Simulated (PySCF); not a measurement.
Order these species by their calculated properties.

Species are written as SMILES; each is one conformer at its optimised geometry, gas phase, non-relativistic unless stated; the electronic structure was computed with PySCF and density fitting.

Dipoles, sizes and rotational constants follow the conformer. The torsions of the flexible species, by atom-mapped SMILES:
- `[CH:1]#[C:2][Si@@H:3]([SiH2:4][Cl:5])[Si@@H:6]([SiH3:7])[NH:8][CH3:9]`: C2–Si3–Si4–Cl5 170°, C2–Si3–Si6–Si7 159°, Si3–Si6–N8–C9 -171°
- `[CH2:1]=[CH:2][C@:3]1([F:4])[CH2:5][Si@H:6]([CH2:7][Cl:8])[CH2:9]1`: C1–C2–C3–F4 1°, C5–Si6–C7–Cl8 79°
- `[N:1]#[C:2][SiH2:3]/[CH:4]=[C:5]1[CH:6]=[CH:7][C:8]\1=[CH:9]/[F:10]`: C2–Si3–C4–C5 -11°
- `[N:1]#[C:2][CH2:3][Si@@H:4]([SiH3:5])[CH2:6][SiH2:7][Cl:8]`: C2–C3–Si4–Si5 55°, C3–Si4–C6–Si7 55°, Si4–C6–Si7–Cl8 -73°
- `[N:1]#[C:2][SiH2:3]/[CH:4]=[C:5]1[CH:6]=[CH:7][C:8]/1=[CH:9]\[F:10]`: C2–Si3–C4–C5 58°
- `[CH:1]#[C:2][C@H:3]([F:4])[CH2:5][C:6]#[C:7][SiH2:8][C:9]#[N:10]`: C2–C3–C5–C6 -64°
- `[CH:1]#[C:2][SiH2:3][N:4]([CH2:5][SiH3:6])[SiH2:7][SiH2:8][Cl:9]`: C2–Si3–N4–C5 31°, Si3–N4–C5–Si6 82°, Si3–N4–Si7–Si8 151°, N4–Si7–Si8–Cl9 -169°

The conformers of `F[C@@H]1C[SiH2]CC/C1=C/Cl` and `F[C@@H]1C[SiH2]CC/C1=C\Cl` aren't listed.

(1) Rank by HOMO energy, lowest first (PBE0/pcSseg-1 at GFN2-xTB geometries).
A. `C#C[Si@@H]([SiH2]Cl)[Si@@H]([SiH3])NC`
B. `C=C[C@]1(F)C[Si@H](CCl)C1`
C. `F[C@H]1/C(CC[SiH2]C1)=C\Cl`
D. `N#C[SiH2]/C=C1C=CC\1=C/F`

(2) Rank by HOMO–LUMO gap, lowest first (PBE0/pcSseg-1 at GFN2-xTB geometries).
A. `F[C@@H]1C[SiH2]CC/C1=C\Cl`
B. `N#CC[Si@@H]([SiH3])C[SiH2]Cl`
C. `C=C[C@]1(F)C[Si@H](CCl)C1`
D. `N#C[SiH2]/C=C1C=CC\1=C/F`

(3) By how much do the two ends of that ranking differ?

(4) Rank by dipole moment, highest first (PBE0/pcSseg-1 at GFN2-xTB geometries).
A. `N#C[SiH2]/C=C1C=CC\1=C/F`
B. `N#CC[Si@@H]([SiH3])C[SiH2]Cl`
C. `N#C[SiH2]/C=C1C=CC/1=C\F`
D. `C#C[C@H](F)CC#C[SiH2]C#N`
E. `C#C[Si@@H]([SiH2]Cl)[Si@@H]([SiH3])NC`
F. `C1[C@](C[Si@@H]1CCl)(F)C=C`

(5) Give the two extremes of that set in atomic units.

(6) Rank by smallest rotational constant, lowest first (GFN2-xTB).
A. `C#C[C@H](F)CC#C[SiH2]C#N`
B. `F/C=C1/C(=C/[SiH2]C#N)C=C1`
C. `C#C[SiH2]N(C[SiH3])[SiH2][SiH2]Cl`
D. `N#C[SiH2]/C=C1C=CC/1=C\F`
E. `C=C[C@]1(F)C[Si@H](CCl)C1`

Results:

(1) B (-7.67 eV), C (-7.29 eV), D (-7.10 eV), A (-6.80 eV).

(2) D (5.49 eV), A (7.07 eV), C (7.53 eV), B (8.08 eV).

(3) By 2.59 eV, between `N#CC[Si@@H]([SiH3])C[SiH2]Cl` and `N#C[SiH2]/C=C1C=CC\1=C/F`.

(4) B (4.79 D), C (4.54 D), D (3.78 D), A (2.98 D), E (2.50 D), F (1.81 D).

(5) `C=C[C@]1(F)C[Si@H](CCl)C1`: 0.71 au; `N#CC[Si@@H]([SiH3])C[SiH2]Cl`: 1.89 au.

(6) C (0.290 GHz), A (0.363 GHz), B (0.451 GHz), E (0.512 GHz), D (0.605 GHz).

Cost: 9 timed runs behind this (PBE0/pcSseg-1 NMR shielding; inputs of 16 to 21 atoms) took 71 s to 1.9 min of wall time each (median 86 s), on one thread of Arm Neoverse N1. The hosts were shared, so the times are rough.
